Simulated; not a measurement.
Exchange energies: the exact (Fock) value of the Kohn-Sham orbitals and density-functional approximations, in hartree. Species: Ca+ [Ar] 4s1; Pb3+ [Xe] 4f14 5d10 6s1; Lr3+ [Rn] 5f14. Method: non-relativistic Kohn-Sham, exchange-only PBE, spin-polarised, spherical densities, point nucleus; computed with a radial shooting solver on a logarithmic mesh with Libxc functionals. Every spin shell is full or empty, so the densities are truly spherical. Functionals are evaluated on that one density, not self-consistently.

functional       Ca+      Pb3+      Lr3+
exact       -35.0604  -358.372  -519.278
LDA          -32.471   -344.84   -501.83
B88          -35.062   -358.55   -519.68
PBEsol       -33.912   -351.95   -511.00
revPBE       -35.002   -357.40   -518.05
PW86         -35.207   -356.89   -516.95
OPTX         -35.115   -365.24   -530.80
AM05         -32.765   -345.54   -502.64
G96          -35.104   -359.99   -521.89
EV93         -35.364   -356.49   -516.45
SCAN         -35.160   -358.53   -519.32
r2SCAN       -35.059   -357.69   -518.15
Tao-Mo       -34.976   -355.34   -515.11
TASK         -34.010   -351.93   -510.88
MVS          -34.991   -358.63   -519.52

Run times: 3 timed runs behind this needed 0.21 to 0.49 s of wall time each, on one thread (processor not recorded).
